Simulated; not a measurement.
Born–Oppenheimer molecular dynamics of Cl₂H₂OSi (6 atoms, charge 0, multiplicity 1). It starts at the highest image of a converged band. Of that band: Neighbouring images differ by up to 2.3 eV, so the band resolves the path poorly. A vibrational analysis at the climbing image gives one clearly imaginary mode, 769i cm⁻¹: a first-order saddle point.

All numbers below come from RKS BLYP-D4/def2-SVP.

```json
{
 "ensemble": "NVE (velocity Verlet)",
 "time step": "0.5 fs",
 "steps asked": "200",
 "starting velocities drawn for": "300 K",
 "seed": "5929"
}
```

First frame:

```xyz
6
Properties=species:S:1:pos:R:3
Si -0.486 0.148 0.364
H 0.679 0.141 1.473
Cl 2.133 -0.191 0.690
Cl -0.698 1.707 -0.994
O -0.942 -1.212 -0.489
H -0.799 -2.063 -0.029
```

Question: How far do the bonds stretch over the last three quarters of this one trajectory? (Pairs bonded in most of those frames.)

Answer: 
```tsv
bond	mean (Å)	spread (Å)	shortest	longest
Si1–Cl4	2.140	0.016	2.12	2.17
Si1–O5	1.699	0.027	1.66	1.74
H2–Cl3	1.312	0.027	1.27	1.37
O5–H6	0.981	0.009	0.96	1.00
```

Mean temperature of the second half: 959 K. The conserved energy stayed within 0.042 meV per atom of its start (net change 0.029 meV per atom), so the integration is sound. The kinetic energy rose, since the run started high on the potential surface and went downhill. It ends in pieces (ClH + ClHOSi), so much of that is their flight and rotation, not heat. A run of 0.1 ps of so small a system gives no equilibrium averages. The orbitals stay closed-shell, which can raise the energy where a bond breaks towards radicals; this wasn't checked here.

The run took 5.6 min on 1 thread of Arm Neoverse V2, with other jobs on the host, peak memory 0.15 GiB.
